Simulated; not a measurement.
Reactions of `[GeH3][O]C[TeH]`.

Gas-phase electronic energies from the program, PBE0-D4/def2-TZVP geometries. CCSD(T)/CBS is the MP2 limit (def2-TZVPP, def2-QZVPP) plus CCSD(T) − MP2 in def2-TZVPP, frozen cores. This one scheme is used for every species. Functionals use def2-TZVPP. B3LYP here is the variant with VWN-RPA as its local correlation; programs differ in this. Elements past krypton have def2 core potentials. For Ge, Te outer-core shells are correlated without core-valence functions, which leaves a few kJ/mol of doubt a bond. Scalar relativity is left out up to krypton. One conformer a species, not always the lowest.

```json
{"reaction": "`[GeH3][O]C[TeH]` + CH₄ → `CC[O][GeH3]` + H₂Te", "CCSD(T)/CBS(def2) (eV)": "0.03"}
{"reaction": "`[GeH3][O]C[TeH]` + `C=O` → `O=C[TeH]` + `C[O][GeH3]`", "CCSD(T)/CBS(def2) (eV)": "?"}
{"reaction": "`[GeH3][O]C[TeH]` + `C=CC=C` → `C=CC(=C)[TeH]` + `C[O][GeH3]`", "CCSD(T)/CBS(def2) (eV)": "-0.03"}
{"reaction": "`[GeH3][O]C[TeH]` + CH₃NH₂ → `CNC[TeH]` + `[OH][GeH3]`", "CCSD(T)/CBS(def2) (eV)": "-0.29"}
```

**Question.** Fill in the missing values. (Estimate.)

**Answer.** The calculation gave: `[GeH3][O]C[TeH]` + `C=O` → `O=C[TeH]` + `C[O][GeH3]`: -0.32 eV.

Largest T1 diagnostic: 0.016, for `O=C[TeH]`.

Wall-clock times of runs on species here (3 to 12 atoms): PBE0-D4/def2-TZVPP single point (12 runs), 0.25 to 3.4 s each; PBE0-D4/def2-TZVP vibrational analysis (10 runs), 1.5 s to 2.9 min each. They ran on 2 to 4 threads of various Arm Neoverse and Intel Xeon processors (where recorded). Some hosts were shared with other jobs. The program was a development build.
